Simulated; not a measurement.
Reaction (formal exchange of groups at the Si–N bond): `N[SiH2][SiH2][SiH3]` + `C=O` → `O=C[SiH2][SiH2][SiH3]` + NH₃

Isolated molecules relaxed with PBE0-D4/def2-TZVP; ΔE leaves out vibrations. CCSD(T)/CBS is the MP2 limit (def2-TZVPP, def2-QZVPP) plus CCSD(T) − MP2 in def2-TZVPP, frozen cores. This one scheme is used for every species. DFT in def2-TZVPP. B3LYP here is the variant with VWN-RPA as its local correlation; programs differ in this. One conformer a species, not always the lowest.

```tsv
level	ΔE (kJ/mol)	difference from CCSD(T)/CBS
r2SCAN-D4	47.5	-3.4
PBE0-D4	46.8	-4.1
ωB97X-V	51.5	0.6
ωB97M-V	50.5	-0.4
B3LYP	54.0	3.1
MP2/def2-TZVPP	56.1	5.2
SCS-MP2/def2-TZVPP	58.0	7.1
CCSD(T)/def2-TZVPP	51.9	1.0
HF/def2-QZVPP	70.2	19.3
HF/CBS(def2)	70.3	19.4
CCSD(T)/CBS	50.9	0
```

Largest T1 diagnostic among the species: 0.016.

In def2-TZVPP, CCSD(T) changes the Hartree–Fock value by −17.5 kJ/mol (the triples alone add −3.6 kJ/mol) and MP2 changes it by −13.3 kJ/mol. The D4 term adds −4.8 kJ/mol with B3LYP and −2.7 kJ/mol with PBE0; it sums over pairs of atoms, weighted by their polarisabilities, and B3LYP, whose exchange is more repulsive, gets the larger term. From PBE to PBE0 (25 % exact exchange), in def2-TZVPP and without D4, ΔE moves by +7.0 kJ/mol.

CCSD(T)/CBS has its own doubt, a few kJ/mol and more with outer-core shells, so smaller differences from it don't rank the levels.

Wall times of runs on species here (4 to 13 atoms): B97M-V/def2-TZVPP single point (2 runs), 1.1 to 1.2 s each on 2 threads; CCSD(T)/def2-TZVPP single point (4 runs), 1 s to 5.5 min each on 2 to 4 threads. They ran on various AMD EPYC and Arm Neoverse processors (where recorded). Some hosts were shared with other jobs. The program was a development build.
